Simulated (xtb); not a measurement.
cyclopentadiene (C5H6), SMILES C1=CCC=C1. All values are semi-empirical tight-binding results from xtb (GFN2-xTB unless named), good for trends rather than for accurate numbers. Geometry optimised at GFN2-xTB. One conformer was computed; it need not be the lowest.

```
Property                                          Value
----------------------------------------  -------------
point group as xtb finds it                         C2v
orbital gap                                     3.80 eV
dipole moment                                    0.85 D
zero-point energy                         56.8 kcal/mol
G − E(el) at 298.15 K (modified RRHO)     40.5 kcal/mol
static polarisability (D4 model)             56.7 bohr³
solvation energy, GFN2-xTB/ALPB(water)    -0.7 kcal/mol
solvation energy, GFN2-xTB/ALPB(benzene)  -3.5 kcal/mol
```

Give the IR lines (harmonic; lines under 4 % of the strongest left out, lines within 3 cm⁻¹ merged). (An estimate is asked for; the answer gives what the named calculation found.)

ν (cm⁻¹): 328 (w), 705 (m), 982 (w), 1022 (w), 1120 (w), 1395 (m), 1554 (w), 2953 (m), 2977 (m), 3126 (m), 3138 (vs), 3143 (w) (against the strongest line: vs over 80 %, s over 45 %, m over 15 %, w over 4 %, vw less)
